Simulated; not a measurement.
Results of a calculation; reference values are marked as such.
The krypton ion Kr4+, 32 electrons, occupied as [Ar] 3d9 4s2 4p3 (not the ground configuration). Code: a radial shooting solver on a logarithmic mesh with Libxc functionals. Model: Dirac Kohn-Sham, LDA (Slater exchange, VWN5 correlation), spin-unpolarised, spherical densities, finite nucleus; open shells are shared between the two j in proportion to 2j + 1; Fermi nuclear charge, rms radius 4.1884 fm.

Unscreened Slater integrals over Kohn-Sham orbitals (eV). Large and small components are both included. Empty in this configuration: 4d3/2.

integral,value
"F0(4p3/2,4p3/2)",15.813
"F2(4p3/2,4p3/2)",8.3995
"F0(4p3/2,4p1/2)",15.932
"G2(4p3/2,4p1/2)",8.4530
"F0(4p3/2,4s1/2)",16.637
"G1(4p3/2,4s1/2)",11.270
"F0(4p3/2,3d5/2)",20.364
"F2(4p3/2,3d5/2)",4.7349
"G1(4p3/2,3d5/2)",1.5954
"G3(4p3/2,3d5/2)",1.5130
"F0(4p3/2,4d3/2)",13.737
"F2(4p3/2,4d3/2)",6.8767
"G1(4p3/2,4d3/2)",8.5025
"G3(4p3/2,4d3/2)",5.2439
"F0(4p1/2,4p1/2)",16.055
"F0(4p1/2,4s1/2)",16.781
"G1(4p1/2,4s1/2)",11.445
"F0(4p1/2,3d5/2)",20.643
"G3(4p1/2,3d5/2)",1.5636
"F0(4p1/2,4d3/2)",13.809
"G1(4p1/2,4d3/2)",8.4277
"F0(4s1/2,4s1/2)",17.637
"F0(4s1/2,3d5/2)",22.348
"G2(4s1/2,3d5/2)",1.9962
"F0(4s1/2,4d3/2)",14.231
"G2(4s1/2,4d3/2)",6.0022
"F0(3d5/2,3d5/2)",46.177
"F2(3d5/2,3d5/2)",22.375
"F4(3d5/2,3d5/2)",14.133
"F0(3d5/2,4d3/2)",16.461
"F2(3d5/2,4d3/2)",3.0392
"G2(3d5/2,4d3/2)",1.1606
"G4(3d5/2,4d3/2)",0.86238
"F0(4d3/2,4d3/2)",12.371
"F2(4d3/2,4d3/2)",6.4355

Run time: the run behind this took 0.16 s on one thread (processor not recorded).
